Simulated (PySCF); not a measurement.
Intended: C2H6N, charge -1, singlet, at a GFN2-xTB geometry (a state made from the parent by changing its charge) (in this run its highest filled SCF level lies above zero, so its values depend strongly on the basis, on diffuse functions most of all), MP2/STO-3G (PySCF).

Here is a job for PySCF.
```python
from pyscf import gto, scf, mp

mol = gto.Mole()
mol.atom = '''
    C     1.151260   -0.028036    0.093486
    N    -0.034819    0.231135   -0.593676
    C    -1.133800   -0.087866    0.204210
    H     1.298683   -1.117983    0.424343
    H     1.286495    0.552328    1.075359
    H     2.018235    0.223098   -0.534618
    H    -1.191461   -1.183183    0.545005
    H    -2.069329    0.116073   -0.336552
    H    -1.203649    0.487129    1.196021
'''
mol.basis = 'sto-3g'
mol.charge = 0
mol.spin = 0
mol.verbose = 5
mol.build()

mf = scf.RHF(mol)
mf.kernel()

pt = mp.MP2(mf)
pt.kernel()
print('E(MP2) = %.10f' % pt.e_tot)
```

It wrote (shortened):

```
Traceback (most recent call last):
  File "input.py", line 19, in <module>
  File "site-packages/pyscf/gto/mole.py", line 2604, in build
  File "site-packages/pyscf/gto/mole.py", line 2392, in nelec
RuntimeError: Electron number 25 and spin 0 are not consistent
Note mol.spin = 2S = Nalpha - Nbeta, not 2S+1
```

Q: What went wrong, and how is it mended?

A: The charge was typed as 0. The program stops before any SCF cycle: `RuntimeError: Electron number 25 and spin 0 are not consistent`. Mend: charge=-1.
```diff
 mol.basis = 'sto-3g'
-mol.charge = 0
+mol.charge = -1
 mol.spin = 0
```
The mended run converges to -131.92330 Eh.
